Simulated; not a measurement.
Consider the ligand exchange at the Si–C bond: `[SiH3]/C=C/Cl` + `NC(=O)S` → `O=C(S)N[SiH3]` + `C=CCl`.

Calculated with an electronic-structure code (gas phase, PBE0-D4/def2-TZVP geometries, no zero-point term in ΔE). CCSD(T)/CBS is the MP2 limit (def2-TZVPP, def2-QZVPP) plus CCSD(T) − MP2 in def2-TZVPP, frozen cores. This one scheme is used for every species. Functionals use def2-TZVPP. Each species was taken in one conformer, which may not be the lowest.

CCSD(T)/CBS gives -11.8 kcal/mol.

Another level gave -8.9 kcal/mol. Which?
A. r2SCAN/def2-TZVPP
B. SCS-MP2/def2-TZVPP
C. ωB97M-V/def2-TZVPP
D. PBE-D4/def2-TZVPP

D. PBE-D4 -8.9, ωB97M-V -11.2, SCS-MP2/def2-TZVPP -12.2, r2SCAN -10.1 kcal/mol.

Largest T1 diagnostic among the species: 0.015.

From PBE to PBE0 (25 % exact exchange), in def2-TZVPP and without D4, ΔE moves by −0.8 kcal/mol. In def2-TZVPP, CCSD(T) changes the Hartree–Fock value by +0.9 kcal/mol (the triples alone add +0.2 kcal/mol) and MP2 changes it by +0.9 kcal/mol.

CCSD(T)/CBS has its own doubt, a few kJ/mol and more with outer-core shells, so smaller differences from it don't rank the levels.

Wall times of runs on species here (6 to 10 atoms): PBE-D4/def2-TZVPP single point (4 runs), 0.55 to 3.1 s each; PBE0-D4/def2-TZVP vibrational analysis (3 runs), 15 s to 2.5 min each. They ran on 2 to 4 threads of various Arm Neoverse and Intel Xeon processors. The hosts were shared with other jobs. The program was a development build.
